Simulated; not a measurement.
Reactions of `C=CBB(C)F`.

Program: an electronic-structure code. Geometries: PBE0-D4/def2-TZVP. ΔE: electronic, gas phase. CCSD(T)/CBS is the MP2 limit (def2-TZVPP, def2-QZVPP) plus CCSD(T) − MP2 in def2-TZVPP, frozen cores. This one scheme is used for every species. Functionals use def2-TZVPP. Elements past krypton have def2 core potentials. For I outer-core shells are correlated without core-valence functions, which leaves a few kJ/mol of doubt a bond. One conformer a species, not always the lowest.

```csv
reaction,r2SCAN-D4 (kcal/mol),CCSD/CBS(def2) (kcal/mol),HF/CBS(def2) (kcal/mol)
`C=CBB(C)F` + `CN[SiH3]` → `C=CN(C)[SiH3]` + `BB(C)F`,9.4,11.3,12.4
`C=CBB(C)F` + `COCO` → `BB(C)F` + `C=COCOC`,17.2,19.1,17.1
`C=CBB(C)F` + `ClBCl` → `C=CBCl` + `CB(F)BCl`,-2.8,-3.2,-4.0
`C=CBB(C)F` + HI → `CB(F)I` + `BC=C`,-22.7,-22.4,-22.7
`C=CBB(C)F` + `BO[SiH3]` → `CB(F)O[SiH3]` + `BBC=C`,-7.8,-6.4,-7.4
`C=CBB(C)F` + acetic acid → `CB(F)OC(C)=O` + `BC=C`,-32.6,-33.2,-36.9
`C=CBB(C)F` + `C=COCC` → `CCOB(C)F` + `C=CBC=C`,-57.3,-59.3,-61.2
`C=CBB(C)F` + `C=CBCl` → `C=CBC=C` + `CB(F)BCl`,1.0,0.7,0.8
`C=CBB(C)F` + `OB(O)Cl` → `C=COB(O)Cl` + `BB(C)F`,21.1,22.1,19.7
`C=CBB(C)F` + silanol → `CB(F)O[SiH3]` + `BC=C`,-41.5,-42.0,-46.5
```

Question: Give the CCSD(T)/CBS values in the same order. (Estimate.)

Answer: The calculation gave: 11.0, 19.2, -3.1, -22.9, -6.0, -33.0, -59.0, 0.7, 22.4, -41.5 kcal/mol.

Largest T1 diagnostic: 0.015, for `CC(=O)O`.

Wall-clock times of runs on species here (2 to 14 atoms): PBE0-D4/def2-TZVPP single point (23 runs), 0.35 to 10 s each on 2 to 4 threads, plus one NVIDIA H100 GPU for 3 of the runs; PBE0-D4/def2-TZVP vibrational analysis (16 runs), 3.6 s to 4 min each on 2 to 4 threads. They ran on various AMD EPYC, Arm Neoverse and Intel Xeon processors (where recorded). Some hosts and some GPUs were shared, so the times are rough. The program was a development build.
